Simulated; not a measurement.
Reaction (redistribution): `FC[SiH2][ZnH]` + `C[SiH2]N[SiH2]F` → `FC[SiH2][SiH2]F` + `C[SiH2][NH][ZnH]`

Computed with an electronic-structure code on PBE0-D4/def2-TZVP structures; ΔE is electronic, products minus reactants. CCSD(T)/CBS is the MP2 limit (def2-TZVPP, def2-QZVPP) plus CCSD(T) − MP2 in def2-TZVPP, frozen cores. DFT in def2-TZVPP. Scalar relativity is left out up to krypton. One conformer a species, not always the lowest.

```
           species  r2SCAN-D4 energy (Eh)
   `FC[SiH2][ZnH]`            -2209.77871
 `C[SiH2]N[SiH2]F`             -776.58866
 `FC[SiH2][SiH2]F`             -820.39382
`C[SiH2][NH][ZnH]`            -2165.94677
```

(1) Work out ΔE.

Largest T1 diagnostic among the species: 0.014.

## Answers

(1) ΔE = (-820.39382) + (-2165.94677) − (-2209.77871) − (-776.58866) = 0.02678 Eh = +70.3 kJ/mol. CCSD(T)/CBS gives +72.5 kJ/mol.

In def2-TZVPP, CCSD(T) changes the Hartree–Fock value by −16.0 kJ/mol (the triples alone add −2.2 kJ/mol) and MP2 changes it by −16.7 kJ/mol. From PBE to PBE0 (25 % exact exchange), in def2-TZVPP and without D4, ΔE moves by +5.6 kJ/mol.

Wall-clock times of runs on species here (9 to 13 atoms): PBE0-D4/def2-TZVPP single point (4 runs), 2.5 to 5.5 s each; CCSD(T)/def2-TZVPP single point (2 runs), 4.8 to 4.9 min each. They ran on 4 threads of various Arm Neoverse and Intel Xeon processors. The hosts were shared with other jobs. The program was a development build.
